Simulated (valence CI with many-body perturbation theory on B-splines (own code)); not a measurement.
**Which ion has this spectrum?**

A relativistic CI+MBPT calculation for an atom or ion with 83 electrons gives these levels (eV):

```csv
J,Parity,E,g
7/2,even,0.0000,0.58
5/2,odd,1.092,0.72
9/2,even,1.652,0.93
3/2,even,3.072,0.58
5/2,even,3.652,1.16
9/2,odd,4.019,0.81
11/2,even,6.670,1.04
7/2,odd,6.847,0.96
9/2,even,6.960,0.93
3/2,odd,7.088,0.78
5/2,odd,7.482,0.91
1/2,even,7.732,-0.40
3/2,odd,7.928,0.87
7/2,even,8.083,0.94
```

The energies are calculated, and their last digits are not significant.

**Question.** Which is it?
A. Rg28+
B. Nh30+
C. Mt26+
D. Hs25+

**Answer.** A. Rg28+, ground level (5f5/2^4 6s) J=7/2.

Timing: the run behind this needed 22 min of wall time on one thread of Intel Xeon at 2.3 GHz. The host was shared, so the time is rough.
